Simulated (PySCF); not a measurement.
Intended: Cl3Ti (SMILES [Cl][Ti]([Cl])[Cl]), doublet, at a GFN2-xTB geometry (such geometries of metal compounds can be far from the true shape) (the multiplicity is a formal guess), WB97X/6-31G (PySCF).

Here is a job for PySCF.
```python
from pyscf import gto, scf, dft

mol = gto.Mole()
mol.atom = '''
Ti
Cl 1 2.115581
Cl 1 2.115581 2 115.349791
Cl 1 2.115581 3 115.349791 2 138.477031
'''
mol.basis = '6-31g'
mol.spin = 1
mol.verbose = 4
mol.build()

mf = dft.UKS(mol)
mf.xc = 'wb97x'
mf.grids.level = 0
mf.kernel()
mf.analyze()
```

The log (banner, timings and long lists left out):

```
PySCF version 2.14.0

[INPUT] verbose = 4
[INPUT] num. atoms = 4
[INPUT] num. electrons = 73
[INPUT] charge = 0
[INPUT] spin (= nelec alpha-beta = 2S) = 1
[INPUT] symmetry False subgroup None
[INPUT] Mole.unit = angstrom
[INPUT] Symbol           X                Y                Z      unit          X                Y                Z       unit  Magmom
[...]
nuclear repulsion = 408.968155663573
number of shells = 32
number of NR pGTOs = 228
number of NR cGTOs = 66
basis = 6-31g
ecp = {}

******** <class 'pyscf.dft.uks.UKS'> ********
method = UKS
initial guess = minao
damping factor = 0
level_shift factor = 0
DIIS = <class 'pyscf.scf.diis.CDIIS'>
diis_start_cycle = 1
diis_space = 8
diis_damp = 0
SCF conv_tol = 1e-09
SCF conv_tol_grad = None
SCF max_cycles = 50
direct_scf = True
direct_scf_tol = 1e-13
number electrons alpha = 37  beta = 36
XC library pyscf.dft.libxc version 7.1.2
    S. Lehtola, C. Steigemann, M. J. T. Oliveira, and M. A. L. Marques,  SoftwareX 7, 1–5 (2018)
XC functionals = wb97x
    J.-D. Chai and M. Head-Gordon,  J. Chem. Phys. 128, 084106 (2008)
radial grids:
    Treutler-Ahlrichs [JCP 102, 346 (1995); DOI:10.1063/1.469408] (M4) radial grids

becke partition: Becke, JCP 88, 2547 (1988); DOI:10.1063/1.454033
pruning grids: <function nwchem_prune>
grids dens level: 0
symmetrized grids: False
atomic radii adjust function: <function treutler_atomic_radii_adjust>
small_rho_cutoff = 0
Set gradient conv threshold to 3.16228e-05
tot grids = 7296
init E= -2230.21280494502

cycle= 1 E= -2229.8147286239  delta_E= 0.398  |g|= 0.535  |ddm|= 1.63
cycle= 2 E= -2226.79590081692  delta_E= 3.02  |g|= 3.06  |ddm|= 2.32
cycle= 3 E= -2229.98006239462  delta_E= -3.18  |g|= 0.458  |ddm|= 1.26
cycle= 4 E= -2230.09441205792  delta_E= -0.114  |g|= 0.0518  |ddm|= 0.402
cycle= 5 E= -2230.09799214824  delta_E= -0.00358  |g|= 0.0199  |ddm|= 0.149
cycle= 6 E= -2230.09849106191  delta_E= -0.000499  |g|= 0.00871  |ddm|= 0.0438
cycle= 7 E= -2230.0986134772  delta_E= -0.000122  |g|= 0.00208  |ddm|= 0.0327
cycle= 8 E= -2230.09861866794  delta_E= -5.19e-06  |g|= 0.000396  |ddm|= 0.0052
cycle= 9 E= -2230.09861905218  delta_E= -3.84e-07  |g|= 0.000137  |ddm|= 0.00152
cycle= 10 E= -2230.09861911224  delta_E= -6.01e-08  |g|= 6.88e-05  |ddm|= 0.000518
cycle= 11 E= -2230.0986191277  delta_E= -1.55e-08  |g|= 3.87e-05  |ddm|= 0.000237
cycle= 12 E= -2230.0986191341  delta_E= -6.4e-09  |g|= 2.7e-05  |ddm|= 0.000137
[...]
converged SCF energy = -2230.09861916949  <S^2> = 0.75254453  2S+1 = 2.0025429
Total Energy =                       -2230.098619169486483
[...]
spin_pop of  0 Ti 5pz       0.00004
spin_pop of  0 Ti 3dxy      0.11333
spin_pop of  0 Ti 3dyz      0.26915
spin_pop of  0 Ti 3dz^2     0.10759
spin_pop of  0 Ti 3dxz      0.03393
spin_pop of  0 Ti 3dx2-y2    0.41356
spin_pop of  0 Ti 4dxy      0.00020
spin_pop of  0 Ti 4dyz      0.00061
spin_pop of  0 Ti 4dz^2     0.00017
spin_pop of  0 Ti 4dxz     -0.00005
spin_pop of  0 Ti 4dx2-y2    0.00099
spin_pop of  1 Cl 1s        0.00000
spin_pop of  1 Cl 2s        0.00000
spin_pop of  1 Cl 3s        0.00018
spin_pop of  1 Cl 4s        0.00024
spin_pop of  1 Cl 2px      -0.00000
spin_pop of  1 Cl 2py      -0.00000
spin_pop of  1 Cl 2pz      -0.00000
spin_pop of  1 Cl 3px      -0.00908
spin_pop of  1 Cl 3py      -0.00188
spin_pop of  1 Cl 3pz      -0.00546
spin_pop of  1 Cl 4px       0.00009
spin_pop of  1 Cl 4py       0.00012
spin_pop of  1 Cl 4pz       0.00003
spin_pop of  2 Cl 1s        0.00000
spin_pop of  2 Cl 2s        0.00000
spin_pop of  2 Cl 3s        0.00018
spin_pop of  2 Cl 4s        0.00024
spin_pop of  2 Cl 2px      -0.00000
spin_pop of  2 Cl 2py      -0.00000
spin_pop of  2 Cl 2pz      -0.00000
spin_pop of  2 Cl 3px      -0.00779
spin_pop of  2 Cl 3py      -0.00178
spin_pop of  2 Cl 3pz      -0.00691
spin_pop of  2 Cl 4px       0.00001
spin_pop of  2 Cl 4py       0.00012
spin_pop of  2 Cl 4pz       0.00011
spin_pop of  3 Cl 1s        0.00000
spin_pop of  3 Cl 2s        0.00000
spin_pop of  3 Cl 3s        0.00019
spin_pop of  3 Cl 4s        0.00024
spin_pop of  3 Cl 2px      -0.00000
spin_pop of  3 Cl 2py       0.00000
spin_pop of  3 Cl 2pz      -0.00000
spin_pop of  3 Cl 3px      -0.00764
spin_pop of  3 Cl 3py       0.00154
spin_pop of  3 Cl 3pz      -0.01001
spin_pop of  3 Cl 4px       0.00001
spin_pop of  3 Cl 4py       0.00023
spin_pop of  3 Cl 4pz      -0.00000
 ** Mulliken Spin Density (per atom)  **
spin density of  0 Ti =      1.04702
spin density of  1 Cl =     -0.01576
spin density of  2 Cl =     -0.01582
spin density of  3 Cl =     -0.01544
 ** Mulliken pop alpha/beta on meta-lowdin orthogonal AOs **
 ** Mulliken pop       alpha | beta **
In total            37.00000 | 36.00000
 ** Mulliken atomic charges   ( Nelec_alpha | Nelec_beta ) **
charge of  0Ti =      1.11743  (    10.96480      9.91777 )
charge of  1Cl =     -0.37222  (     8.67823      8.69399 )
charge of  2Cl =     -0.37242  (     8.67830      8.69412 )
charge of  3Cl =     -0.37279  (     8.67867      8.69412 )
Dipole moment(X, Y, Z, Debye): -0.50177,  2.10662, -0.79440
```

**Question.** Diagnose this run.

**Answer.** grids.level = 0 is too coarse. The run ends without an error, but with the wrong result: -2230.09862 Eh against -2230.06206 Eh for the correct input (-22.94 kcal/mol). Signs: electrons on the grid 73.008 in place of 73.000. Mend: leave the default.
```diff
 mf.xc = 'wb97x'
-mf.grids.level = 0
 mf.kernel()
```
